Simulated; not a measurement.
Cost and result for the atomization energy of C$_{10}$H$_{9}$N (`Cc1ccc2ccccc2n1`) (20 atoms, 21 bonds).

Cartesian coordinates in Å:
```
C -2.544 -0.156 2.166
C -1.543 0.002 1.066
C -1.937 0.586 -0.165
C -1.023 0.728 -1.164
C 0.301 0.291 -0.957
C 1.314 0.396 -1.931
C 2.580 -0.048 -1.665
C 2.882 -0.616 -0.413
C 1.917 -0.731 0.552
C 0.604 -0.281 0.305
N -0.321 -0.414 1.288
H -2.957 0.814 2.458
H -2.073 -0.617 3.031
H -3.383 -0.779 1.842
H -2.963 0.913 -0.295
H -1.297 1.171 -2.116
H 1.073 0.835 -2.894
H 3.356 0.035 -2.417
H 3.889 -0.965 -0.214
H 2.127 -1.164 1.522
```

Charge 0, multiplicity 1. All single points use the PBE0-D4/def2-TZVP geometry. Program: an electronic-structure code. All runs use 4 threads of an AMD EPYC 7R13 on a shared host and a share of an NVIDIA H100 80 GB. Times are those of one run each, without the atoms' runs, and a repeat can differ threefold. Electronic energies, without spin–orbit coupling; frozen cores. CCSD(T)/CBS adds CCSD(T) − MP2 in def2-TZVPP to the MP2 limit, and its time is that of the two runs behind it. T1 = 0.012; the RHF reference is unstable towards UHF. HSE06 is the plane-wave form, built on full-range PBE exchange.

CCSD(T)/CBS is a level of theory with its own doubt, some kJ/mol a heavy atom from the limit and from the frozen cores, so smaller differences don't rank the functionals.

| level | functions | wall time | atomization (kJ/mol) | difference from CCSD(T)/CBS | per bond |
| --- | --- | --- | --- | --- | --- |
| revPBE-D4/def2-TZVPP | 467 | 2.4 s | 9920.8 | 189.9 | 9.0 |
| BHLYP-D4/def2-TZVPP | 467 | 2.5 s | 9477.0 | -253.9 | -12.1 |
| HSE06-D4/def2-TZVPP | 467 | 2.7 s | 9972.7 | 241.8 | 11.5 |
| CAM-B3LYP-D4/def2-TZVPP | 467 | 3.1 s | 9820.7 | 89.8 | 4.3 |
| PBE-D4/def2-TZVPP (with forces) | 467 | 3.2 s | 10178.4 | 447.5 | 21.3 |
| r2SCAN-D4/def2-TZVPP (with forces) | 467 | 3.3 s | 9851.4 | 120.5 | 5.7 |
| r2SCANh-D4/def2-TZVPP | 467 | 7 s | 9785.5 | 54.6 | 2.6 |
| PBE-QIDH/def2-TZVPP | 467 | 9 s | 9832.4 | 101.5 | 4.8 |
| CCSD(T)/def2-SVP | 199 | 9 s | 9399.0 | -331.9 | -15.8 |
| ωB97X-V/def2-TZVPP | 467 | 9.5 s | 9774.5 | 43.6 | 2.1 |
| MP2/def2-QZVPP | 897 | 16 s | 9937.4 | 206.5 | 9.8 |
| CCSD(T)/def2-TZVPP | 467 | 64 s | 9496.6 | -234.3 | -11.2 |
| CCSD(T)/CBS(def2) | – | 80 s | 9730.9 | 0.0 | 0.0 |

From PBE to PBE0 (25 % exact exchange), in def2-TZVPP and without D4, the atomization energy moves by −205.1 kJ/mol: exact exchange takes away binding that semilocal exchange gives to molecules. Leaving LDA and LC-ωPBE aside and taking each functional with its dispersion term where it has one, the values spread over 701.3 kJ/mol, from BHLYP-D4 to PBE-D4. LDA lies +1239.5 kJ/mol from PBE without D4, its usual overbinding. At CCSD(T), def2-SVP lies −332.0 kJ/mol from the extrapolated value and def2-TZVPP −234.4 kJ/mol: correlation converges slowly with the basis, and small sets miss more of it in the bonded molecule than in its fragments.
